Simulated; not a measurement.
A set of 12 reactions (ligand exchange), with CCSD(T)/CBS values in kJ/mol:

| reaction | ΔE |
| --- | --- |
| `FBN[SiH3]` + `OBO` → `OBOBF` + `N[SiH3]` | 10.1 |
| `C[NH][In]([Cl])[Cl]` + H₂S → `[SH][In]([Cl])[Cl]` + CH₃NH₂ | -75.2 |
| `[CH3][AlH][SiH2][AlH2]` + `N[SiH3]` → `[AlH2][NH][SiH3]` + `[CH3][AlH][SiH3]` | -89.4 |
| `CB1CN1[SiH3]` + `CC(C)=N` → `CC(C)=N[SiH3]` + `CB1CN1` | 46.7 |
| `N[SiH2][NH][InH2]` + HBr → `[Br][InH2]` + `N[SiH2]N` | -87.0 |
| `F[CH](F)[AlH][SiH3]` + HCl → `[SiH3][AlH][Cl]` + `FCF` | -202.7 |
| `[CH3][SnH2][SiH3]` + `C[CH2][AlH][OH]` → `C[CH2][AlH][O][SiH3]` + `[CH3][SnH3]` | -79.2 |
| `Cl[SiH2][SiH](Cl)Cl` + `[SiH3]S` → `[SiH3]S[SiH2]Cl` + `Cl[SiH2]Cl` | -74.5 |
| `OC[SiH](O)S` + PH₃ → `O[SiH](P)S` + CH₃OH | -30.8 |
| `C[S][SnH]([CH3])[F]` + `CCO` → `CC[O][SnH]([CH3])[F]` + CH₃SH | 33.8 |
| `B[S][AlH][NH2]` + CH₃OH → `C[O][AlH][NH2]` + `BS` | -29.7 |
| `O[SiH]([SiH3])[TeH]` + `O=C(O)[SeH]` → `O=C([SeH])O[SiH3]` + `O[SiH2][TeH]` | -77.0 |

Calculated with an electronic-structure code (gas phase, PBE0-D4/def2-TZVP geometries, no zero-point term in ΔE). CBS: MP2 limit from def2 TZ/QZ plus the TZ coupled-cluster correction, frozen cores. This one scheme is used for every species. DFT in def2-TZVPP. def2 core potentials past Kr. For Br, In, Se, Sn, Te outer-core shells are correlated without core-valence functions, which leaves a few kJ/mol of doubt a bond. Scalar relativity is left out up to krypton. One conformer a species, not always the lowest. Close contacts that the SMILES don't draw, and that count in the energies: In···N 2.39 Å in `N[SiH2][NH][InH2]`; Al···F 1.99 Å in `F[CH](F)[AlH][SiH3]`.

**Question.** Give the mean, mean absolute and largest difference (level minus CCSD(T)/CBS, kJ/mol) for: r2SCAN-D4, PBE0-D4, ωB97X-V, ωB97M-V, PBE, r2SCAN, HF/def2-TZVPP, MP2/def2-TZVPP, SCS-MP2/def2-TZVPP, CCSD(T)/def2-TZVPP, HF/def2-QZVPP, SCS-MP2/def2-QZVPP, MP2/CBS(def2), CCSD/CBS(def2). (Best estimate.)

**Answer.** The program gave:
```csv
level,mean,mean absolute,largest
r2SCAN-D4,-0.2,4.5,-12.1
PBE0-D4,2.6,8.8,19.3
ωB97X-V,-1.5,3.3,-11.1
ωB97M-V,-2.2,4.2,-10.4
PBE,5.3,11.3,25.2
r2SCAN,-0.5,4.7,-13.9
HF/def2-TZVPP,-15.5,16.8,-46.2
MP2/def2-TZVPP,-3.0,4.0,-8.6
SCS-MP2/def2-TZVPP,-4.7,5.7,-13.2
CCSD(T)/def2-TZVPP,-0.4,2.1,-5.4
HF/def2-QZVPP,-16.1,17.4,-46.2
SCS-MP2/def2-QZVPP,-4.7,5.1,-12.1
MP2/CBS(def2),-2.6,3.6,-10.3
CCSD/CBS(def2),-2.0,2.4,-6.5
```

The largest T1 diagnostic in the set is 0.015, for `BS` (customary mark 0.02).

CCSD(T)/CBS is a level of theory with its own doubt, and the functionals carry their triple-zeta basis error, so these figures describe this set and don't rank the functionals.

Wall-clock times of runs on species here (2 to 15 atoms): PBE0-D4/def2-TZVPP single point (46 runs), 0.2 to 9 s each on 2 to 4 threads, plus one NVIDIA H100 GPU for 2 of the runs; wB97X-V/def2-TZVPP single point (46 runs), 0.45 to 17 s each on 2 to 4 threads, plus one NVIDIA H100 GPU for 2 of the runs; MP2/def2-QZVPP single point (33 runs), 4.7 to 62 s each on 2 to 4 threads, plus one NVIDIA H100 GPU for 2 of the runs; PBE0-D4/def2-TZVP vibrational analysis (36 runs), 1.5 s to 4.8 min each on 2 to 4 threads, plus one NVIDIA H100 GPU for one of the runs. They ran on various AMD EPYC, Arm Neoverse and Intel Xeon processors (where recorded). Some hosts and some GPUs were shared, so the times are rough. The program was a development build.
